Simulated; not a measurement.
Geometry optimisation, RKS PBE0-D4/def2-SVP.

Input file:

```yaml
crystal:
  periodic: [false, false, false]
  atoms:
    - { symbol: B, position_ang: [-0.78027, 2.86905, 0.42906] }
    - { symbol: Al, position_ang: [0.34324, 1.09725, 0.37221] }
    - { symbol: Si, position_ang: [-0.32001, -1.12901, -0.40529] }
    - { symbol: B, position_ang: [0.94458, -2.59283, -0.30035] }
    - { symbol: H, position_ang: [-1.8331, 2.95072, -0.10271] }
    - { symbol: H, position_ang: [-0.4701, 3.84608, 1.01448] }
    - { symbol: H, position_ang: [1.81625, 1.24248, 0.94242] }
    - { symbol: H, position_ang: [-1.6053, -1.36251, 0.33383] }
    - { symbol: H, position_ang: [-0.85248, -0.8692, -1.78364] }
    - { symbol: H, position_ang: [1.69405, -2.81788, -1.17376] }
    - { symbol: H, position_ang: [1.06314, -3.23414, 0.67375] }
basis:
  gaussian: { orbitals: def2-SVP }
hamiltonian:
  xc: pbe0
  dispersion: d4
relax:
  f_tol: 0.015
  max_steps: 40
output:
  orbitals: {}
```

Command:

```bash
$ dft run input.yaml --threads 2 --pin off --max-ram 3072MiB --backend cpu --events-out ev --progress --plain --runs-dir out
```

Q: Where does it end, and by what steps?

A: The run ended unconverged. After 39 steps the energy has fallen by 2.187 eV; H6 moved furthest, 2.90 Å. Parted: Si3–H8. Joined: B1–Si3, B1–H8, Al2–B4, Al2–H6, Al2–H11.

```tsv
step	energy less start (eV)	largest force component (eV/Å)	accepted
0	0.0000	1.099	yes
2	-0.2176	0.179	yes
4	-0.2562	0.236	yes
6	-0.3430	0.301	yes
8	-0.4239	0.111	yes
10	-0.4325	0.120	yes
12	-0.4488	0.213	yes
14	-0.4530	0.054	yes
16	-0.4659	0.139	yes
18	-0.5098	0.333	yes
20	-0.5522	0.362	yes
22	-0.6229	0.572	yes
24	-0.6689	0.387	yes
26	-0.7520	0.249	yes
28	-0.8702	0.446	yes
30	-1.0955	0.654	yes
32	-1.4351	1.268	yes
34	-1.7357	0.560	yes
36	-1.9099	0.582	yes
38	-2.1410	0.672	yes
39	-2.1865	0.436	yes
```

```xyz
11
Properties=species:S:1:pos:R:3
B -1.092 0.990 0.224
Al 1.027 0.517 0.123
Si -0.812 -0.788 -0.762
B 0.705 -1.623 -0.005
H -0.830 1.994 -0.431
H -0.295 0.965 1.241
H 2.253 1.483 0.250
H -2.175 0.981 0.781
H -1.268 -0.958 -2.178
H 1.491 -2.472 -0.359
H 0.996 -1.090 1.116
```

Time of the run: 79 s on 2 threads of Arm Neoverse V2, with other jobs on the host, peak memory 0.2 GiB.
